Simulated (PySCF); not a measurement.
Species: C₃H₃FO₃.
SMILES: `O=C1OC[C@@H](O1)F`

Computed with PySCF at PBE0/def2-SVPD, non-relativistic, on one gas-phase PBE0-D3(BJ)/def2-SVP geometry that isn't relaxed in the solvent. The solvent is an IEF-PCM continuum (cavity from Bondi-type radii × 1.2), and excitations are vertical TDDFT with non-equilibrium linear response and a frozen core. Specific hydrogen bonds and non-electrostatic terms are outside this model.

Gas-phase singlets (H = HOMO, L = LUMO):

| state | E (eV) | λ (nm) | f | leading configuration |
| --- | --- | --- | --- | --- |
| S1 | 7.120 | 174 | 0.000 | H→L+1 64% |
| S2 | 8.351 | 148 | 0.010 | H→L 55% |
| S3 | 8.501 | 146 | 0.022 | H-1→L 71% |
| S4 | 8.794 | 141 | 0.130 | H-1→L+1 56% |
| S5 | 8.977 | 138 | 0.038 | H→L+2 74% |

Problem. What are the lowest 5 singlets in chloroform (ε = 4.711)?

Solution. 
```csv
state,E (eV),λ (nm),f,leading configuration,change by rank (eV)
S1,7.294,170,0.001,H→L 55%,+0.174
S2,8.569,145,0.020,H→L+1 74%,+0.218
S3,8.607,144,0.168,H-1→L 53%,+0.106
S4,8.721,142,0.066,H-1→L+1 76%,-0.073
S5,9.243,134,0.172,H-2→L 85%,+0.266
```

Problem. Give the list for acetone (ε = 20.49), n² = 1.85.

Solution. 
```tsv
state	E (eV)	λ (nm)	f	leading configuration	change by rank (eV)
S1	7.353	169	0.001	H-1→L 78%	+0.233
S2	8.562	145	0.181	H→L 70%	+0.211
S3	8.583	144	0.012	H→L+1 94%	+0.082
S4	8.768	141	0.043	H-1→L+1 91%	-0.026
S5	9.192	135	0.087	H-2→L 84%	+0.215
```

Problem. How do the frontier levels move from gas to acetone?

Solution. 
```
orbital  gas (eV)  solvent (eV)  change (eV)
 LUMO+2      0.81          1.33        +0.52
 LUMO+1      0.41          0.53        +0.12
   LUMO      0.17          0.30        +0.13
   HOMO     -9.24         -9.41        -0.17
 HOMO-1     -9.54         -9.54         0.00
 HOMO-2    -10.42        -10.29        +0.13
 HOMO-3    -10.77        -10.45        +0.32
```

The HOMO–LUMO gap goes from 9.41 to 9.71 eV. Rows go by rank; for HOMO-3, HOMO-2, HOMO-1, HOMO, LUMO, LUMO+1 and LUMO+2 the atom shares or the degeneracy differ between the runs, so the row needn't follow one orbital.

Time and hardware: 3 timed runs behind this (TDDFT PBE0/def2-SVPD; inputs of 10 atoms) needed 42 s to 2.1 min of wall time each, on one thread (processor not recorded).
